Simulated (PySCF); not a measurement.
Here is a job for PySCF.
```python
from pyscf import gto, scf, dft

mol = gto.M(
    atom='''
Sb    0.996367    0.495281    0.280944
I    -0.840635    1.264373   -1.503076
I    -0.118133   -1.740964    1.232734
''',
    basis='def2-svp',
    ecp={'I': 'def2-svp', 'Sb': 'def2-svp'},
    charge=2,
    spin=1,
    verbose=4,
)

mf = dft.UKS(mol)
mf.xc = 'lda,vwn'
mf.kernel()
mf.analyze()
```

Task: Give the total energy at the level SVWN5/def2-SVP (PySCF).

Result: -833.7331 Eh

Task: Estimate the number of basis functions that SVWN5/def2-SVP returns for this input.

Result: 78

Task: Predict the <S^2> from SVWN5/def2-SVP.

Result: 0.753

These values belong to the state on which the SCF converged, which isn't shown to be the lowest.
